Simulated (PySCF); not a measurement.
PySCF input for Al2(mu-H)2(Cl)4 (Al2Cl4H2), SMILES [Cl][AlH][Cl].[Cl][AlH][Cl] (of the two monomers; the molecule is their bridged dimer), neutral, multiplicity 1, CAM-B3LYP/def2-TZVP. Coordinates come from a B3LYP-D3(BJ)/def2-SVP optimisation. The isomer is the one that the SMILES or the coordinates give; other isomers of the formula were not compared.

```python
import numpy as np
from pyscf import gto, scf, dft, lo
from pyscf.data import radii
from pyscf.prop.polarizability import rks as pol

mol = gto.M(
    atom='''
    Al    0.00000000    0.00000001    1.28207777
    Al    0.00000000   -0.00000001   -1.28207777
    H    -1.15634249    0.00000000    0.00000000
    Cl    0.00000000    1.84932198    2.25587625
    Cl    0.00000000   -1.84932198    2.25587626
    H     1.15634249    0.00000000    0.00000000
    Cl    0.00000000    1.84932198   -2.25587626
    Cl    0.00000000   -1.84932198   -2.25587625
    ''',
    basis='def2-TZVP',
    charge=0,
    spin=0,
    symmetry=True,
    max_memory=1600,
    verbose=4,
)
mf = dft.RKS(mol, xc='cam-b3lyp').density_fit(auxbasis='def2-universal-jkfit')
mf.grids.level = 3
mf.conv_tol = 1e-10
mf.max_cycle = 100
mf.kernel()
mf.analyze()

# [left out here: the lines that compute and print the populations, bond orders and multipoles]
```

Output:

```
PySCF version 2.14.0

[INPUT] verbose = 4
[INPUT] num. atoms = 8
[INPUT] num. electrons = 96
[INPUT] charge = 0
[INPUT] spin (= nelec alpha-beta = 2S) = 0
[INPUT] symmetry True subgroup None
[INPUT] Mole.unit = angstrom
[INPUT] Symbol           X                Y                Z      unit          X                Y                Z       unit  Magmom
[INPUT]  1 Al     0.000000000000   0.000000010000   1.282077770000 AA    0.000000000000   0.000000018897   2.422775855693 Bohr   0.0
[INPUT]  2 Al     0.000000000000  -0.000000010000  -1.282077770000 AA    0.000000000000  -0.000000018897  -2.422775855693 Bohr   0.0
[INPUT]  3 H     -1.156342490000   0.000000000000   0.000000000000 AA   -2.185170612298   0.000000000000   0.000000000000 Bohr   0.0
[INPUT]  4 Cl     0.000000000000   1.849321980000   2.255876250000 AA    0.000000000000   3.494712058338   4.262988283411 Bohr   0.0
[INPUT]  5 Cl     0.000000000000  -1.849321980000   2.255876260000 AA    0.000000000000  -3.494712058338   4.262988302308 Bohr   0.0
[INPUT]  6 H      1.156342490000   0.000000000000   0.000000000000 AA    2.185170612298   0.000000000000   0.000000000000 Bohr   0.0
[INPUT]  7 Cl     0.000000000000   1.849321980000  -2.255876260000 AA    0.000000000000   3.494712058338  -4.262988302308 Bohr   0.0
[INPUT]  8 Cl     0.000000000000  -1.849321980000  -2.255876250000 AA    0.000000000000  -3.494712058338  -4.262988283411 Bohr   0.0

nuclear repulsion = 617.894949986828
point group symmetry = D2h
symmetry origin: [0. 0. 0.]
symmetry axis x: [1. 0. 0.]
symmetry axis y: [0.00000000e+00 1.00000000e+00 1.89101543e-09]
symmetry axis z: [ 0.00000000e+00 -1.89101543e-09  1.00000000e+00]
num. orbitals of irrep Ag = 45
num. orbitals of irrep B1g = 16
num. orbitals of irrep B2g = 22
num. orbitals of irrep B3g = 34
num. orbitals of irrep Au = 15
num. orbitals of irrep B1u = 42
num. orbitals of irrep B2u = 35
num. orbitals of irrep B3u = 25
number of shells = 86
number of NR pGTOs = 394
number of NR cGTOs = 234
basis = def2-TZVP
ecp = {}


[settings echo left out]
init E= -2327.6515071763
HOMO (B3u) = -0.353227469124725  LUMO (B1u) = -0.0802569049774355  gap/eV = 7.42791
cycle= 1 E= -2327.21707407699  delta_E= 0.434  |g|= 0.521  |ddm|= 2.54
HOMO (B3g) = -0.375528938942931  LUMO (B1u) = -0.0706401365730258  gap/eV = 8.29645
cycle= 2 E= -2327.22797162184  delta_E= -0.0109  |g|= 0.555  |ddm|= 0.97
HOMO (B3u) = -0.397414884562755  LUMO (B1u) = -0.0294187546427054  gap/eV = 10.01368
cycle= 3 E= -2327.30274562154  delta_E= -0.0748  |g|= 0.0312  |ddm|= 0.47
HOMO (B3u) = -0.399155011405618  LUMO (B1u) = -0.0278782751894191  gap/eV = 10.10295
cycle= 4 E= -2327.30297282572  delta_E= -0.000227  |g|= 0.00922  |ddm|= 0.0367
HOMO (B3u) = -0.398145514295038  LUMO (B1u) = -0.0263237808006309  gap/eV = 10.11778
cycle= 5 E= -2327.30299590605  delta_E= -2.31e-05  |g|= 0.00392  |ddm|= 0.0132
HOMO (B3u) = -0.398507113651698  LUMO (B1u) = -0.026770780372928  gap/eV = 10.11546
cycle= 6 E= -2327.30300016783  delta_E= -4.26e-06  |g|= 0.000325  |ddm|= 0.00332
HOMO (B3u) = -0.398493922156879  LUMO (B1u) = -0.0267828001098493  gap/eV = 10.11477
cycle= 7 E= -2327.30300021117  delta_E= -4.33e-08  |g|= 9.25e-05  |ddm|= 0.000505
HOMO (B3u) = -0.398499280103707  LUMO (B1u) = -0.0267865050539093  gap/eV = 10.11482
cycle= 8 E= -2327.30300021359  delta_E= -2.42e-09  |g|= 1.56e-05  |ddm|= 0.00011
HOMO (B3u) = -0.398498093800294  LUMO (B1u) = -0.0267846216243015  gap/eV = 10.11484
cycle= 9 E= -2327.30300021373  delta_E= -1.37e-10  |g|= 2.45e-06  |ddm|= 2.86e-05
HOMO (B3u) = -0.398498189173386  LUMO (B1u) = -0.0267847357325124  gap/eV = 10.11484
cycle= 10 E= -2327.30300021373  delta_E= -2.73e-12  |g|= 3.89e-07  |ddm|= 5.08e-06
HOMO (B3u) = -0.398498134400555  LUMO (B1u) = -0.0267846595340018  gap/eV = 10.11484
Extra cycle  E= -2327.30300021373  delta_E= -1.82e-12  |g|= 2.23e-07  |ddm|= 8.09e-07
converged SCF energy = -2327.30300021373
**** SCF Summaries ****
Total Energy =                       -2327.303000213734776
Nuclear Repulsion Energy =             617.894949986828237
One-electron Energy =                -4450.432817519696982
Two-electron Energy =                 1505.234867319134082
Two-electron Coulomb Energy =         1656.605802226894184
DFT Exchange-Correlation Energy =     -151.370934907760187
HOMO-LUMO gap [eV] =                    10.114838853429339
Wave-function symmetry = Ag
occupancy for each irrep:     Ag  B1g  B2g  B3g   Au  B1u  B2u  B3u
                              11    2    3    8    2   10    8    4
**** MO energy ****
MO #1 (B1u #1), energy= -101.59958232584 occ= 2
MO #2 (B3g #1), energy= -101.599577628158 occ= 2
MO #3 (Ag #1), energy= -101.599577554993 occ= 2
MO #4 (B2u #1), energy= -101.599574985021 occ= 2
MO #5 (B1u #2), energy= -56.1835661901716 occ= 2
MO #6 (Ag #2), energy= -56.1835561705376 occ= 2
MO #7 (B1u #3), energy= -9.534443978806 occ= 2
MO #8 (B3g #2), energy= -9.5344349585045 occ= 2
MO #9 (Ag #3), energy= -9.53443269389486 occ= 2
[...]
pop of  1 Al 4px          0.00978
pop of  1 Al 4py          0.01430
pop of  1 Al 4pz          0.01230
pop of  1 Al 5px          0.00127
pop of  1 Al 5py          0.00120
pop of  1 Al 5pz          0.00149
pop of  1 Al 6px          0.00015
pop of  1 Al 6py          0.00043
pop of  1 Al 6pz          0.00031
pop of  1 Al 3dxy         0.01101
pop of  1 Al 3dyz         0.00641
pop of  1 Al 3dz^2        0.00946
pop of  1 Al 3dxz         0.01123
pop of  1 Al 3dx2-y2      0.00509
pop of  1 Al 4dxy         0.00060
pop of  1 Al 4dyz         0.00406
pop of  1 Al 4dz^2        0.00157
pop of  1 Al 4dxz         0.00205
pop of  1 Al 4dx2-y2      0.00233
pop of  1 Al 4f-3         0.00097
pop of  1 Al 4f-2         0.00035
pop of  1 Al 4f-1         0.00122
pop of  1 Al 4f+0         0.00222
pop of  1 Al 4f+1         0.00040
pop of  1 Al 4f+2         0.00209
pop of  1 Al 4f+3         0.00128
pop of  2 H 1s            1.14315
pop of  2 H 2s            0.00315
pop of  2 H 3s            0.00345
pop of  2 H 2px           0.00515
pop of  2 H 2py           0.00020
pop of  2 H 2pz           0.00012
pop of  3 Cl 1s           1.99999
pop of  3 Cl 2s           1.99969
pop of  3 Cl 3s           1.81901
pop of  3 Cl 4s           0.00105
pop of  3 Cl 5s           0.00019
pop of  3 Cl 2px          1.99991
pop of  3 Cl 2py          1.99990
pop of  3 Cl 2pz          1.99991
pop of  3 Cl 3px          1.90187
pop of  3 Cl 3py          1.70828
pop of  3 Cl 3pz          1.85125
pop of  3 Cl 4px          0.00074
pop of  3 Cl 4py          0.00102
pop of  3 Cl 4pz          0.00144
pop of  3 Cl 5px          0.00008
pop of  3 Cl 5py          0.00041
pop of  3 Cl 5pz          0.00015
pop of  3 Cl 6px          0.00009
pop of  3 Cl 6py          0.00008
pop of  3 Cl 6pz          0.00013
pop of  3 Cl 3dxy         0.00301
pop of  3 Cl 3dyz         0.00688
pop of  3 Cl 3dz^2        0.00226
pop of  3 Cl 3dxz         0.00093
pop of  3 Cl 3dx2-y2      0.00574
pop of  3 Cl 4dxy         0.00030
pop of  3 Cl 4dyz         0.00046
pop of  3 Cl 4dz^2        0.00023
pop of  3 Cl 4dxz         0.00010
pop of  3 Cl 4dx2-y2      0.00038
pop of  3 Cl 4f-3         0.00027
pop of  3 Cl 4f-2         0.00014
pop of  3 Cl 4f-1         0.00022
pop of  3 Cl 4f+0         0.00019
pop of  3 Cl 4f+1         0.00000
pop of  3 Cl 4f+2         0.00044
pop of  3 Cl 4f+3         0.00017
pop of  4 Cl 1s           1.99999
pop of  4 Cl 2s           1.99969
pop of  4 Cl 3s           1.81901
pop of  4 Cl 4s           0.00105
pop of  4 Cl 5s           0.00019
pop of  4 Cl 2px          1.99991
pop of  4 Cl 2py          1.99990
pop of  4 Cl 2pz          1.99991
pop of  4 Cl 3px          1.90187
pop of  4 Cl 3py          1.70828
pop of  4 Cl 3pz          1.85125
pop of  4 Cl 4px          0.00074
pop of  4 Cl 4py          0.00102
pop of  4 Cl 4pz          0.00144
pop of  4 Cl 5px          0.00008
pop of  4 Cl 5py          0.00041
pop of  4 Cl 5pz          0.00015
pop of  4 Cl 6px          0.00009
pop of  4 Cl 6py          0.00008
pop of  4 Cl 6pz          0.00013
pop of  4 Cl 3dxy         0.00301
pop of  4 Cl 3dyz         0.00688
pop of  4 Cl 3dz^2        0.00226
pop of  4 Cl 3dxz         0.00093
pop of  4 Cl 3dx2-y2      0.00574
pop of  4 Cl 4dxy         0.00030
pop of  4 Cl 4dyz         0.00046
pop of  4 Cl 4dz^2        0.00023
pop of  4 Cl 4dxz         0.00010
pop of  4 Cl 4dx2-y2      0.00038
pop of  4 Cl 4f-3         0.00027
pop of  4 Cl 4f-2         0.00014
pop of  4 Cl 4f-1         0.00022
pop of  4 Cl 4f+0         0.00019
pop of  4 Cl 4f+1         0.00000
pop of  4 Cl 4f+2         0.00044
pop of  4 Cl 4f+3         0.00017
pop of  5 H 1s            1.14315
pop of  5 H 2s            0.00315
pop of  5 H 3s            0.00345
pop of  5 H 2px           0.00515
pop of  5 H 2py           0.00020
pop of  5 H 2pz           0.00012
pop of  6 Cl 1s           1.99999
pop of  6 Cl 2s           1.99969
pop of  6 Cl 3s           1.81901
pop of  6 Cl 4s           0.00105
pop of  6 Cl 5s           0.00019
pop of  6 Cl 2px          1.99991
pop of  6 Cl 2py          1.99990
pop of  6 Cl 2pz          1.99991
pop of  6 Cl 3px          1.90187
pop of  6 Cl 3py          1.70828
pop of  6 Cl 3pz          1.85125
pop of  6 Cl 4px          0.00074
pop of  6 Cl 4py          0.00102
pop of  6 Cl 4pz          0.00144
pop of  6 Cl 5px          0.00008
pop of  6 Cl 5py          0.00041
pop of  6 Cl 5pz          0.00015
pop of  6 Cl 6px          0.00009
pop of  6 Cl 6py          0.00008
pop of  6 Cl 6pz          0.00013
pop of  6 Cl 3dxy         0.00301
pop of  6 Cl 3dyz         0.00688
pop of  6 Cl 3dz^2        0.00226
pop of  6 Cl 3dxz         0.00093
pop of  6 Cl 3dx2-y2      0.00574
pop of  6 Cl 4dxy         0.00030
pop of  6 Cl 4dyz         0.00046
pop of  6 Cl 4dz^2        0.00023
pop of  6 Cl 4dxz         0.00010
pop of  6 Cl 4dx2-y2      0.00038
pop of  6 Cl 4f-3         0.00027
pop of  6 Cl 4f-2         0.00014
pop of  6 Cl 4f-1         0.00022
pop of  6 Cl 4f+0         0.00019
pop of  6 Cl 4f+1         0.00000
pop of  6 Cl 4f+2         0.00044
pop of  6 Cl 4f+3         0.00017
pop of  7 Cl 1s           1.99999
pop of  7 Cl 2s           1.99969
pop of  7 Cl 3s           1.81901
pop of  7 Cl 4s           0.00105
pop of  7 Cl 5s           0.00019
pop of  7 Cl 2px          1.99991
pop of  7 Cl 2py          1.99990
pop of  7 Cl 2pz          1.99991
pop of  7 Cl 3px          1.90187
pop of  7 Cl 3py          1.70828
pop of  7 Cl 3pz          1.85125
pop of  7 Cl 4px          0.00074
pop of  7 Cl 4py          0.00102
pop of  7 Cl 4pz          0.00144
pop of  7 Cl 5px          0.00008
pop of  7 Cl 5py          0.00041
pop of  7 Cl 5pz          0.00015
pop of  7 Cl 6px          0.00009
pop of  7 Cl 6py          0.00008
pop of  7 Cl 6pz          0.00013
pop of  7 Cl 3dxy         0.00301
pop of  7 Cl 3dyz         0.00688
pop of  7 Cl 3dz^2        0.00226
pop of  7 Cl 3dxz         0.00093
pop of  7 Cl 3dx2-y2      0.00574
pop of  7 Cl 4dxy         0.00030
pop of  7 Cl 4dyz         0.00046
pop of  7 Cl 4dz^2        0.00023
pop of  7 Cl 4dxz         0.00010
pop of  7 Cl 4dx2-y2      0.00038
pop of  7 Cl 4f-3         0.00027
pop of  7 Cl 4f-2         0.00014
pop of  7 Cl 4f-1         0.00022
pop of  7 Cl 4f+0         0.00019
pop of  7 Cl 4f+1         0.00000
pop of  7 Cl 4f+2         0.00044
pop of  7 Cl 4f+3         0.00017
 [note: PySCF takes these on meta-Lowdin orbitals]
 ** Mulliken atomic charges  **
charge of    0Al =      0.76909
charge of    1Al =      0.76909
charge of    2H =     -0.15522
charge of    3Cl =     -0.30694
charge of    4Cl =     -0.30694
charge of    5H =     -0.15522
charge of    6Cl =     -0.30694
charge of    7Cl =     -0.30694
Dipole moment(X, Y, Z, Debye):  0.00000,  0.00000, -0.00000
Mulliken charges [ 0.4874  0.4874 -0.0881 -0.1997 -0.1997 -0.0881 -0.1997 -0.1997] spin [0. 0. 0. 0. 0. 0. 0. 0.]
lowdin charges [-0.7352 -0.7352  0.0648  0.3352  0.3352  0.0648  0.3352  0.3352] spin [0. 0. 0. 0. 0. 0. 0. 0.]
meta_lowdin charges [ 0.7691  0.7691 -0.1552 -0.3069 -0.3069 -0.1552 -0.3069 -0.3069] spin [0. 0. 0. 0. 0. 0. 0. 0.]
IAO charges [ 0.9088  0.9088 -0.2404 -0.3342 -0.3342 -0.2404 -0.3342 -0.3342] spin [0. 0. 0. 0. 0. 0. 0. 0.]
bond order Al1-Al2: Mayer 0.375, Wiberg (Lowdin) 0.682
bond order Al1-H3: Mayer 0.475, Wiberg (Lowdin) 0.494
bond order Al2-H3: Mayer 0.475, Wiberg (Lowdin) 0.494
bond order Al1-Cl4: Mayer 1.254, Wiberg (Lowdin) 2.013
bond order Al1-Cl5: Mayer 1.254, Wiberg (Lowdin) 2.013
bond order Al1-H6: Mayer 0.475, Wiberg (Lowdin) 0.494
bond order Al2-H6: Mayer 0.475, Wiberg (Lowdin) 0.494
bond order Al2-Cl7: Mayer 1.254, Wiberg (Lowdin) 2.013
bond order Al2-Cl8: Mayer 1.254, Wiberg (Lowdin) 2.013
dipole / D [-0.  0. -0.] traceless quadrupole (Buckingham) / D A [[10.733   0.      0.    ]
 [ 0.     -5.5007 -0.    ]
 [ 0.     -0.     -5.2322]]
ESP charges [ 0.4004  0.4004 -0.0262 -0.1871 -0.1871 -0.0262 -0.1871 -0.1871]
Isotropic polarizability 93.0698737562
Polarizability anisotropy 36.7092428867
```

The run converged.

Cost: roughly 2.6 core-minutes.
